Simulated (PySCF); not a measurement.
Bonds: Cu1-S2 2.165 Å, Cu1-F11 1.752 Å, S2-C3 1.809 Å, S2-C4 1.810 Å. C3 carries H5, H6, H7; C4 carries H8, H9, H10.

Geometry: PBE0-D3(BJ)/def2-SVP; GIAO absolute shieldings from PySCF 2.14.0 with density-fitted response routines, gas phase, non-relativistic, averaged over equivalent atoms.

At B3LYP/pcSseg-1 (pcSseg-2 on Cu) (178 basis functions, 40 s wall time on 1 thread of an AMD EPYC, shared host):
```tsv
atoms	σ (ppm)
Cu1	815.0
S2	550.9
C3/C4	153.1
H5/H6/H7/H8/H9/H10	29.05
F11	441.0
```

Estimate the result of repeating the calculation with PBE0/pcSseg-1 (pcSseg-2 on Cu).

## Answers


| atoms | σ at PBE0/pcSseg-1 (pcSseg-2 on Cu) | change |
| --- | --- | --- |
| Cu1 | 863.5 | +48.5 |
| S2 | 585.8 | +34.9 |
| C3/C4 | 159.4 | +6.3 |
| H5/H6/H7/H8/H9/H10 | 28.95 | -0.10 |
| F11 | 448.7 | +7.7 |

The largest change is at Cu1 (Cu bonded to F, S). Cost: 178 basis functions, 72 s wall time (62 s CPU) on 1 thread of an AMD EPYC, shared host.
